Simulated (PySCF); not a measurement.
**Ionisation energy of Mt⁷³⁺ by level of theory**

Mt⁷³⁺ [Kr] → Mt⁷⁴⁺ [Ar] 3d10 4s2 4p5 [4p1/2^2 4p3/2^3, M_J = 3/2], as a difference of total energies. Calculation: PySCF 2.14, in an uncontracted even-tempered set (15 s from 16 bohr⁻², ratio 2.8; 14 p from 20 bohr⁻², ratio 2.8; 9 d from 36 bohr⁻², ratio 2.8; 4 f from 87 bohr⁻², ratio 3); the two-component X2C-1e Hamiltonian. Correlated levels: [Ne] frozen; the 70 highest virtual spinors dropped. "Screened" scales the spin-orbit matrix elements by Boettger's factors to mimic the two-electron term; Breit and QED terms are absent.

```
                    method  ionisation energy (eV)
 GHF (screened spin-orbit)                  5830.0
GMP2 (screened spin-orbit)                  5831.5
```

Breit and QED terms and the two-electron picture change are absent.

For comparison: 5840 ± 90 eV (theoretical estimate listed by NIST; NIST Atomic Spectra Database, ionization energies).
